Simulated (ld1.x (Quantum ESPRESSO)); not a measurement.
**Logarithmic derivatives: Ra, ultrasoft**

* Element: radium
* Generator: ld1.x (Quantum ESPRESSO) 7.5
* Type: ultrasoft
* Functional: PBE
* Relativity: fully relativistic
* Frozen core: [Xe] 4f14 5d10 6s2
* Valence charge: 8
* Reference configuration: 6p6 6d0 7s0 7p0 (charge +2)
* Partial waves: 7s (bound, empty): rcut 3.10, rcutus 4.15 bohr; 7s channel at 0.1 Ry: rcut 3.10, rcutus 4.15 bohr; 6p (bound): rcut 2.85, rcutus 3.80 bohr; 7p (bound, empty): rcut 2.85, rcutus 3.80 bohr; 6d (bound, empty): rcut 2.70, rcutus 3.60 bohr; 6d channel at -0.45 Ry: rcut 2.70, rcutus 3.60 bohr
* Local potential: all-electron potential smoothed inside 3.25 bohr (lloc = -1)
* Core correction: Bessel-smoothed model core, default radius (core density twice the valence density)
* Augmentation charge: built from norm-conserving waves at rcut, not smoothed further

Open shells are filled in proportion to 2j + 1 (rel_dist='average').

The phase is arctan(r·u′/u) with u = r·R(r), unwrapped; energies in Ry, scanned from -4 to 5 Ry. A pole is an energy at which the radial function vanishes at the test radius. The pseudo phase is shifted by a multiple of π to meet the all-electron one at the reference energy, and phase errors are pseudo minus all-electron; the curves can meet again beyond the range given. Levels narrower than the energy grid can be missing from the lists of poles.

```json
{"channel": "p1/2", "radius (bohr)": "4.50", "reference energy (Ry)": "-0.69", "poles, all-electron": "-2.40, 0.20, 3.55", "poles, pseudo": "-1.64, 1.53, 4.18", "unbroken range about the reference energy with phases within 0.05 rad": "not even at the reference energy", "phase error 1 Ry above the reference energy (rad)": "+0.392"}
{"channel": "p3/2", "radius (bohr)": "4.50", "reference energy (Ry)": "-0.61", "poles, all-electron": "-1.96, 0.52, 4.05", "poles, pseudo": "-1.28, 1.11, 4.28", "unbroken range about the reference energy with phases within 0.05 rad": "not even at the reference energy", "phase error 1 Ry above the reference energy (rad)": "+0.430"}
{"channel": "d3/2", "radius (bohr)": "4.50", "reference energy (Ry)": "-0.87", "poles, all-electron": "-0.67, 1.72", "poles, pseudo": "-0.16, 2.17", "unbroken range about the reference energy with phases within 0.05 rad": "not even at the reference energy", "phase error 1 Ry above the reference energy (rad)": "-2.698"}
{"channel": "d5/2", "radius (bohr)": "4.50", "reference energy (Ry)": "-0.84", "poles, all-electron": "-0.61, 1.81", "poles, pseudo": "-0.12, 2.26", "unbroken range about the reference energy with phases within 0.05 rad": "not even at the reference energy", "phase error 1 Ry above the reference energy (rad)": "-2.754"}
```

A Bessel basis up to 400 Ry misses an occupied level by 1.15 Ry, so cutoffs and ghosts were not judged. Its overlap operator is not positive definite in a basis up to 400 Ry (lowest eigenvalue s -0.10, p3/2 -0.18), so the file is unfit for use: the generalised eigenproblem breaks down once the basis is large enough, and its test numbers describe a broken file. The potential misses its own reference levels by up to 10.3 eV, so it is not fit for use.

Phases in the d3/2 channel:

```csv
E (Ry),all-electron,pseudo
-4.00,1.446,-1.690
-3.52,1.435,-1.699
-3.04,1.421,-1.711
-2.56,1.401,-1.727
-2.08,1.369,-1.750
-1.60,1.302,-1.790
-1.12,0.949,-1.884
-0.64,-1.596,-2.692
-0.16,-1.856,-4.715
0.32,-2.838,-4.941
0.80,-4.435,-5.718
1.28,-4.636,-7.570
1.76,-4.718,-7.780
2.24,-4.783,-7.864
2.72,-4.875,-7.931
3.20,-5.194,-8.031
3.68,-7.355,-8.392
4.16,-7.701,-10.465
4.64,-7.785,-10.815
```

Cost: the run behind this needed 1.5 s (wall time) on one thread (processor not recorded).
